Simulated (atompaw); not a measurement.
Building the PAW (atompaw) potential for Ba (LDA (PW92), scalar-relativistic).

```
Element                 : barium
Generator               : atompaw 4.2.0.5
Type                    : PAW
Functional              : LDA (PW92)
Relativity              : scalar-relativistic
Frozen core             : [Kr] 4d10
Valence charge          : 10
Reference configuration : 5s2 5p6 5d0 6s1.5 6p0 (charge +0.5)
Partial waves           : 5s (bound): rc 2.65 bohr; 6s (bound): rc 3.00 bohr; 5p (bound): rc 2.25 bohr; 6p (bound, empty): rc 3.00 bohr; 5d (bound, empty): rc 3.00 bohr; 5d channel at 3 Ry: rc 3.00 bohr; 4f channel at 0.3 Ry: rc 3.00 bohr
Local potential         : vpsmatchnc scheme with l = 4 at 0.5 Ry, radius 2.85 bohr
Core correction         : smooth core density matched at 2.35 bohr
Augmentation charge     : besselshape compensation charge, radius 2.55 bohr; PAW radius 3.00 bohr; waves and projectors: custom rrkj gramschmidtortho
```

All-electron outer shells of the reference configuration (LDA (PW92), scalar-relativistic, ld1.x):

| shell | level (eV) | outermost node (bohr) | outermost maximum (bohr) |
| --- | --- | --- | --- |
| 4d | -92.41 | 0.32 | 0.70 |
| 5s | -36.54 | 0.80 | 1.47 |
| 5p | -21.52 | 0.86 | 1.67 |
| 6s | -5.52 | 1.96 | 3.95 |
| 5d | -4.59 | 1.00 | 2.46 |
| 6p | -3.13 | 2.34 | 5.01 |

Q: Is a potential produced?

A: No. atompaw 4.2.0.5 stopped with "atompaw: The overlap operator has at least one negative eigenvalue!": the overlap operator built from these waves and projectors is not positive definite.

The atompaw run behind this lasted 7.3 s of wall time on one thread (processor not recorded).
